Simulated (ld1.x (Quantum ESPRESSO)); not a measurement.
## How hard is this lanthanum (La) RRKJ potential?

```json
{
 "Element": "lanthanum (La)",
 "Generator": "ld1.x (Quantum ESPRESSO) 7.5",
 "Type": "norm-conserving RRKJ (Kleinman–Bylander form)",
 "Functional": "Wu–Cohen",
 "Relativity": "scalar-relativistic",
 "Frozen core": "[Kr] 4d10",
 "Valence charge": "11",
 "Reference configuration": "4f0 5s2 5p6 5d1 6s2 6p0",
 "Partial waves": "5s (bound): rc 2.70 bohr; 5p (bound): rc 2.35 bohr; 5d (bound): rc 3.40 bohr; 4f (bound, empty): rc 1.55 bohr",
 "Local potential": "all-electron potential smoothed inside 2.55 bohr (lloc = -2)",
 "Core correction": "none"
}
```

Occupied shells without a wave of their own: 6s. They enter only through the test configuration that unscreens the potential.

The pseudo-atom Hamiltonian at the reference potential is diagonalised in spherical Bessel functions j_l(qr) that vanish at 20 bohr, with q² up to the cutoff. All-electron valence levels (Ry): 5s -2.8619, 6s -0.2728, 5p -1.6452, 6p -0.0974, 5d -0.2276, 4f -0.3217.

Question: How do the lowest levels (Ry) of each channel move with the cutoff, and are there ghosts?

Answer:

| cutoff (Ry) | s #1 | s #2 | s #3 | p #1 | p #2 | p #3 | d #1 | f #1 | Σ f·Δε (mRy) |
| --- | --- | --- | --- | --- | --- | --- | --- | --- | --- |
| 8 | -2.8445 | -0.3588 | -0.0126 | -1.6189 | -0.0945 | 0.0458 | -0.2185 | 0.0913 | 206.1 |
| 10 | -2.8536 | -0.3609 | -0.0132 | -1.6217 | -0.0955 | 0.0455 | -0.2254 | 0.0912 | 159.7 |
| 12 | -2.8594 | -0.3612 | -0.0134 | -1.6230 | -0.0956 | 0.0455 | -0.2269 | 0.0912 | 138.2 |
| 15 | -2.8615 | -0.3612 | -0.0134 | -1.6321 | -0.0958 | 0.0454 | -0.2270 | 0.0912 | 79.6 |
| 18 | -2.8618 | -0.3612 | -0.0134 | -1.6387 | -0.0961 | 0.0453 | -0.2270 | 0.0912 | 39.4 |
| 21 | -2.8618 | -0.3612 | -0.0134 | -1.6428 | -0.0964 | 0.0452 | -0.2270 | 0.0912 | 14.4 |
| 25 | -2.8619 | -0.3613 | -0.0134 | -1.6449 | -0.0965 | 0.0452 | -0.2270 | 0.0912 | 1.8 |
| 30 | -2.8619 | -0.3613 | -0.0134 | -1.6450 | -0.0965 | 0.0452 | -0.2270 | 0.0912 | 0.8 |
| 35 | -2.8619 | -0.3613 | -0.0134 | -1.6451 | -0.0965 | 0.0452 | -0.2270 | 0.0912 | 0.6 |
| 40 | -2.8619 | -0.3613 | -0.0134 | -1.6451 | -0.0965 | 0.0452 | -0.2270 | 0.0912 | 0.3 |
| 400 | -2.8619 | -0.3613 | -0.0134 | -1.6452 | -0.0965 | 0.0452 | -0.2270 | -0.3217 | 0.0 |

Result: no extra level below or beside the all-electron valence levels (s, p, d, f tested); 10 mRy is reached at 25 Ry and 1 mRy at 30 Ry.

The cutoffs count occupied waves only; the empty 4f level needs 90 Ry at the loose tolerance. The potential misses its own reference levels by up to 1.2 eV, so it is not fit for use. 2 of 7 tests not solved or not reliable.

Time and hardware: the calculation behind this took 2.5 s of wall time on one thread (processor not recorded).
